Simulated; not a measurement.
Consider the redistribution: `B[SiH2]C(F)Cl` + `CN1C[SiH2]1` → `C[SiH2]C(F)Cl` + `BN1C[SiH2]1`.

Program: an electronic-structure code. Geometries: PBE0-D4/def2-TZVP. ΔE: electronic, gas phase. CCSD(T)/CBS is the MP2 limit (def2-TZVPP, def2-QZVPP) plus CCSD(T) − MP2 in def2-TZVPP, frozen cores. DFT in def2-TZVPP. B3LYP here is the variant with VWN-RPA as its local correlation; programs differ in this. One conformer a species, not always the lowest.

| level | ΔE (kJ/mol) | difference from CCSD(T)/CBS |
| --- | --- | --- |
| r2SCAN-D4 | -243.7 | -3.4 |
| PBE0-D4 | -236.6 | 3.7 |
| ωB97M-V | -246.5 | -6.2 |
| B2PLYP | -244.2 | -3.9 |
| PBE | -233.9 | 6.4 |
| r2SCAN | -243.5 | -3.2 |
| B3LYP | -240.9 | -0.6 |
| HF/def2-TZVPP | -236.0 | 4.3 |
| MP2/def2-TZVPP | -249.3 | -9.0 |
| SCS-MP2/def2-TZVPP | -243.3 | -3.0 |
| CCSD(T)/def2-TZVPP | -239.4 | 0.9 |
| HF/def2-QZVPP | -236.2 | 4.1 |
| MP2/def2-QZVPP | -250.0 | -9.7 |
| SCS-MP2/def2-QZVPP | -244.1 | -3.8 |
| HF/CBS(def2) | -236.2 | 4.1 |
| MP2/CBS(def2) | -250.3 | -10.0 |
| CCSD(T)/CBS | -240.3 | 0 |

Largest T1 diagnostic among the species: 0.014.

In def2-TZVPP, CCSD(T) changes the Hartree–Fock value by −3.3 kJ/mol (the triples alone add −1.2 kJ/mol) and MP2 changes it by −13.3 kJ/mol.

CCSD(T)/CBS has its own doubt, a few kJ/mol and more with outer-core shells, so smaller differences from it don't rank the levels.

Wall-clock times of runs on species here (10 to 11 atoms): PBE0-D4/def2-TZVPP single point (4 runs), 2.6 to 3.1 s each on 2 to 4 threads; PBE0-D4/def2-TZVP vibrational analysis (2 runs), 1.9 to 2.8 min each on 2 threads. They ran on various AMD EPYC, Arm Neoverse and Intel Xeon processors. The hosts were shared with other jobs. The program was a development build.
